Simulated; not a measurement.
Reactions of `O=CO[SiH3]`.

Calculated with an electronic-structure code (gas phase, PBE0-D4/def2-TZVP geometries, no zero-point term in ΔE). CCSD(T)/CBS adds triple-zeta CCSD(T) − MP2 to the extrapolated MP2 energy (def2 sets, frozen cores). This one scheme is used for every species. DFT in def2-TZVPP. Elements past krypton have def2 core potentials. For In outer-core shells are correlated without core-valence functions, which leaves a few kJ/mol of doubt a bond. Each species was taken in one conformer, which may not be the lowest.

| reaction | MP2/CBS(def2) (kJ/mol) | HF/CBS(def2) (kJ/mol) | ωB97X-V (kJ/mol) | CCSD(T)/CBS(def2) (kJ/mol) |
| --- | --- | --- | --- | --- |
| `O=CO[SiH3]` + `C[SiH](F)F` → `C[Si](F)(F)C=O` + `O[SiH3]` | 52 | 63 | 58 | 50 |
| `O=CO[SiH3]` + `O[SiH2][SiH3]` → `O=CO[SiH2][SiH3]` + `O[SiH3]` | -6 | -2 | -5 | -6 |
| `O=CO[SiH3]` + `N[SiH2]F` → `F[SiH2]N[SiH3]` + `O=CO` | 28 | 33 | 27 | 27 |
| `O=CO[SiH3]` + `NC(O)O` → `NC(O)O[SiH3]` + `O=CO` | -3 | -5 | -5 | -3 |
| `O=CO[SiH3]` + `CNCF` → `CN([SiH3])CF` + `O=CO` | 38 | 52 | 38 | 39 |
| `O=CO[SiH3]` + `C[O][In]([OH])[OH]` → `C[O][In]([OH])[O][SiH3]` + `O=CO` | -22 | -29 | -23 | -23 |
| `O=CO[SiH3]` + `O[Si]1(Cl)CO1` → `[SiH3]O[Si]1(Cl)CO1` + `O=CO` | -23 | -31 | -24 | -23 |

Largest T1 diagnostic: 0.017, for `C[O][In]([OH])[OH]`.

Wall-clock times of runs on species here: PBE0-D4/def2-TZVP vibrational analysis (11 runs), 22 s to 2.7 min each. They ran on 2 to 4 threads of various AMD EPYC and Arm Neoverse processors (where recorded), plus one NVIDIA H100 GPU for one of the runs. Some shared hosts and GPUs; development build.
